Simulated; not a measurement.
Results of a calculation; reference values are marked as such.
Neutral gallium, 31 electrons, occupied as [Ar] 3d10 4s2 4p1.

Level of theory: Dirac Kohn-Sham, LDA (Slater exchange, Perdew-Wang correlation), spin-unpolarised, spherical densities, finite nucleus; open shells fill j = l - 1/2 first; Fermi nuclear charge, rms radius 3.9973 fm (a radial shooting solver on a logarithmic mesh with Libxc functionals).

Energy parts (hartree):
total: -1941.19505
kinetic: 1978.95906
electron-nucleus: -4686.92544
Hartree: 839.44486
exchange-correlation: -72.67353

Orbitals (lengths in bohr, moments of r in powers of bohr):
orbital  occ.  eigenvalue (hartree)     <r^2>  small-component weight
1s1/2       2             -375.1215  0.003187                1.25e-02
2s1/2       2             -46.28556   0.05612                2.40e-03
2p1/2       2             -41.02128   0.04365                2.40e-03
2p3/2       4             -40.00720   0.04516                2.35e-03
3s1/2       2              -5.41370    0.4928                5.45e-04
3p1/2       2              -3.71202    0.5343                4.96e-04
3p3/2       4              -3.57825    0.5518                4.83e-04
3d3/2       4              -0.72060    0.8563                3.47e-04
3d5/2       6              -0.70358    0.8710                3.43e-04
4s1/2       2              -0.33513     6.338                5.20e-05
4p1/2       1              -0.10211     13.45                2.53e-05
4p3/2       0              -0.09766     14.00                2.43e-05
5s1/2       0              -0.01334     96.11                4.31e-06

The highest occupied level is 4p1/2 at -2.779 eV. The electron density at the nucleus is 2.81e+04 e/bohr^3. For comparison, the ionisation energy in NIST's Atomic Spectra Database is 5.999 eV (measured). In exact Kohn-Sham theory the highest level is minus the ionisation energy, but local and semilocal functionals leave it too shallow, through self-interaction and a potential that decays too fast; potentials with the right tail come closer. Summed over all electrons, <r^2> = 39.42 bohr^2, which gives a Langevin (diamagnetic) susceptibility term of -31.2 x 10^-6 cm^3/mol. The density falls to 0.001 e/bohr^3 at r = 4.40 bohr.

Run on one thread of a shared host, so times are rough (AMD EPYC 7R43 64-Core Processor): 0.12 s of CPU time, 0.12 s wall, 15 iterations on 2437 mesh points.

Beside tabulated values, note that spin-unpolarised runs miss the spin-polarisation part of the exchange energy of open shells.
